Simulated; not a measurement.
The francium ion Fr2+, configuration [Hg] 6p5 (the NIST ground configuration).

All-electron calculation, Dirac Kohn-Sham, PBE, spin-unpolarised, spherical densities, finite nucleus; open shells fill j = l - 1/2 first; Fermi nuclear charge, rms radius 5.6951 fm. Program: a radial shooting solver on a logarithmic mesh with Libxc functionals.

Energy parts (eV):
| part | energy |
|---|---|
| total | -661712.39 |
| kinetic | 787753.02 |
| electron-nucleus | -1687248.28 |
| Hartree | 249548.65 |
| exchange-correlation | -11765.78 |

Orbitals (lengths in bohr, moments of r in powers of bohr):
orbital  occ.  eigenvalue (eV)       <r^4>      <r^2>   <1/r>
1s1/2       2        -101116.7   2.628e-07  0.0003058   111.3
2s1/2       2        -18494.12  0.00003665   0.004546   27.82
2p1/2       2        -17812.71  0.00002126   0.003165   27.79
2p3/2       4        -14903.95  0.00003694   0.004337   21.36
3s1/2       2        -4573.127    0.001311    0.02940   10.17
3p1/2       2        -4261.226    0.001122    0.02654   10.09
3p3/2       4        -3601.228    0.001681    0.03276   8.398
3d3/2       4        -3092.738    0.001082    0.02477   8.300
3d5/2       6        -2955.184    0.001217    0.02644   7.941
4s1/2       2        -1118.143     0.02757     0.1385   4.345
4p1/2       2        -979.6232     0.02852     0.1392   4.237
4p3/2       4        -812.6675     0.04155     0.1684   3.654
4d3/2       4        -587.9991     0.04555     0.1710   3.467
4d5/2       6        -556.9293     0.05074     0.1806   3.341
4f5/2       6        -263.2568     0.06262     0.1839   3.044
4f7/2       8        -255.6371     0.06615     0.1891   2.996
5s1/2       2        -236.4087      0.5629     0.6306   1.873
5p1/2       2        -185.4845      0.7088     0.7002   1.758
5p3/2       4        -149.7151       1.057     0.8539   1.545
5d3/2       4         -76.0486       2.160      1.176   1.302
5d5/2       6         -71.0722       2.458      1.253   1.256
6s1/2       2         -43.4198       16.62      3.386  0.7527
6p1/2       2         -30.3272       29.28      4.430  0.6523
6p3/2       3         -25.3013       46.06      5.557  0.5731

The highest occupied level is 6p3/2 at -25.301 eV. The electron density at the nucleus is 4.087e+06 e/bohr^3. For comparison, the ionisation energy in NIST's Atomic Spectra Database is 34 eV (semi-empirical). In exact Kohn-Sham theory the highest level is minus the ionisation energy, but local and semilocal functionals leave it too shallow, through self-interaction and a potential that decays too fast; potentials with the right tail come closer. The density falls to 0.001 e/bohr^3 at r = 3.97 bohr.

Beside tabulated values, note that spin-unpolarised runs miss the spin-polarisation part of the exchange energy of open shells.

The run behind this took 0.2 s of wall time on one thread (processor not recorded).
